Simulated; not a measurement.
`[F][In]([Cl])[O][SiH3]` + H₂Se → `[F][In]([Cl])[SeH]` + silanol at 700 K and 1 bar (ligand exchange at the In–O bond).

Gas-phase electronic energies from the program, PBE0-D4/def2-TZVP geometries. CBS: MP2 limit from def2 TZ/QZ plus the TZ coupled-cluster correction, frozen cores. def2 core potentials past Kr. For In, Se outer-core shells are correlated without core-valence functions, which leaves a few kJ/mol of doubt a bond. Scalar relativity is left out up to krypton. One conformer a species, not always the lowest.

```tsv
species	CCSD(T)/CBS energy (Eh)	H − E (kJ/mol)	S (J/(mol·K))
`[F][In]([Cl])[O][SiH3]`	-1115.57293	162.1	523.4
H₂Se	-2401.89790	61.1	251.1
`[F][In]([Cl])[SeH]`	-3150.81023	86.7	449.2
`O[SiH3]`	-366.69042	144.6	321.7
```

H − E and S are ideal-gas, rigid-rotor, harmonic terms from PBE0-D4/def2-TZVP, for one conformer and one mirror image of each species. 1 Eh = 2625.50 kJ/mol, R = 8.31446 J/(mol·K).

By hand: ΔE, ΔH, ΔS and ΔG.

ΔE = (-3150.81023) + (-366.69042) − (-1115.57293) − (-2401.89790) = -0.02982 Eh = -78.3 kJ/mol. Δ(H − E) = 86.7 + 144.6 − 162.1 − 61.1 = 8.1, so ΔH = -70.2 kJ/mol. ΔS = 449.2 + 321.7 − 523.4 − 251.1 = -3.6 J/(mol·K). ΔG = -70.2 − 700 × (-3.6)/1000 = -67.7 kJ/mol.

By hand: the equilibrium constant, and the temperature at which ΔG would vanish if ΔH and ΔS stayed fixed.

log₁₀ K = −ΔG/(RT ln 10) = 5.1. ΔG = 0 at ΔH/ΔS = 19500 K, far beyond where these terms or the molecules hold.

The number of gas molecules stays the same, so ΔS is small and ΔH decides. A doubt of 5 kJ/mol in ΔE shifts log₁₀ K by 0.4 here. Other conformers and mirror images would add mixing entropy, several J/(mol·K) or more a flexible species. Modes under 60 cm⁻¹, often nearly free rotors, make the harmonic entropy too high. These are equilibria of isolated gas molecules and say nothing of rates. Largest T1 diagnostic: 0.015 (customary marks: 0.02 for closed shells, 0.045 for open ones).

Wall times of runs on species here (3 to 8 atoms): PBE0-D4/def2-TZVP relaxation (4 runs), 3.7 to 54 s each; PBE0-D4/def2-TZVP vibrational analysis (4 runs), 4.5 s to 2.3 min each. They ran on 2 to 4 threads of AMD EPYC 7R13 (where recorded). Some hosts were shared, so the times are rough. The program was a development build.
